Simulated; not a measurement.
Values are calculated unless marked as measured or tabulated.
Task: Neutral dubnium: order these configurations by energy. Level of theory: non-relativistic Kohn-Sham, PBE, spin-polarised, spherical densities, point nucleus (a radial shooting solver on a logarithmic mesh with Libxc functionals). Open shells are filled with parallel spins first. [Rn] 5f14 6d2 7s2 7p1; [Rn] 5f14 6d3 7s1 7p1; [Rn] 5f14 6d3 7s2; [Rn] 5f14 6d4 7p1; [Rn] 5f14 6d4 7s1; [Rn] 5f14 6d5.

Result: From the lowest, in eV above it: [Rn] 5f14 6d5 0.000; [Rn] 5f14 6d4 7s1 0.150; [Rn] 5f14 6d3 7s2 2.360; [Rn] 5f14 6d4 7p1 2.797; [Rn] 5f14 6d3 7s1 7p1 3.990; [Rn] 5f14 6d2 7s2 7p1 7.463.

Cost: 6 timed runs behind this took 0.39 to 6 s of wall time each (median 0.41 s), on one thread (processor not recorded).
